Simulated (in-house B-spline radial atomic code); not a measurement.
**Binding energies in Ra8+**

NIST's tabulated ground configuration is [Xe] 4f14 5d10 6s2; each binding energy is the energy of the ion with one electron taken from that subshell, relaxed, less that of the parent. Level of theory: Dirac-Hartree-Fock, average of configuration, Fermi nucleus of rms radius 5.7211 fm; calculated with a B-spline radial code for spherical atoms. Energies include first-order Breit, QED and recoil terms.

```tsv
subshell	X-ray name	binding energy (eV)	-ε (eV)	relaxation (eV)
1s	K	104020	104746.5	96.8
2s	L1	19348.2	19489.7	56.5
2p1/2	L2	18593.7	18740.0	62.0
2p3/2	L3	15554.1	15660.7	56.8
3s	M1	4938.3	4986.3	30.2
3p1/2	M2	4598.8	4647.5	31.7
3p3/2	M3	3900.4	3938.7	28.8
3d3/2	M4	3359.3	3398.2	32.3
3d5/2	M5	3216.6	3252.4	31.3
4s	N1	1323.4	1339.4	11.7
4p1/2	N2	1172.2	1187.8	11.8
4p3/2	N3	992.8	1005.0	10.3
4d3/2	N4	749.4	760.8	10.5
4d5/2	N5	716.1	726.5	10.0
4f5/2	N6	395	405.3	10.5
4f7/2	N7	387.1	396.9	10.3
5s	O1	363.2	366.8	2.7
5p1/2	O2	304.5	307.8	2.5
5p3/2	O3	265.2	267.5	2.0
5d3/2	O4	176.6	178.2	1.6
5d5/2	O5	170.9	172.3	1.4
6s	P1	124.3	124.8	0.3
```

Relaxation = -ε minus the binding energy without Breit, QED and recoil terms.

Emission lines follow as differences of binding energies, with λ = 12398.42 eV·Å / E:

```
 line          holes  energy (eV)  wavelength (Å)
 K-L3     1s → 2p3/2      88465.7         0.14015
 K-L2     1s → 2p1/2      85426.1         0.14514
 K-M3     1s → 3p3/2     100119.4         0.12384
L3-M5  2p3/2 → 3d5/2      12337.5          1.0049
L2-M4  2p1/2 → 3d3/2      15234.4         0.81384
L1-M3     2s → 3p3/2      15447.8          0.8026
L3-M1     2p3/2 → 3s      10615.8          1.1679
L2-N4  2p1/2 → 4d3/2      17844.3         0.69481
M5-N7  3d5/2 → 4f7/2       2829.5          4.3818
M4-N6  3d3/2 → 4f5/2       2964.3          4.1826
```

Question: What screening constant σ does Moseley's law, E = (3/4)·13.6057 eV·(Z - σ)², need for K-L3?

Answer: σ = -5.11.

Moseley's non-relativistic formula needs a falling, then negative, screening constant for heavy elements, because relativity binds the 1s electron more strongly than the formula allows.

Question: What does it cost to remove both a 1s and a 2p3/2 electron?

Answer: 120000 eV, which is 429.4 eV more than the two single binding energies together.

Question: What does it cost to remove both a 2p3/2 and a 5p1/2 electron?

Answer: 15890 eV, which is 31.78 eV more than the two single binding energies together.

Question: What does it cost to remove both a 4s and a 4p3/2 electron?

Answer: 2355 eV, which is 38.73 eV more than the two single binding energies together.

Cost: 36 timed runs behind this needed 1.3 to 1.7 s of wall time each (median 1.4 s), on one thread (processor not recorded).
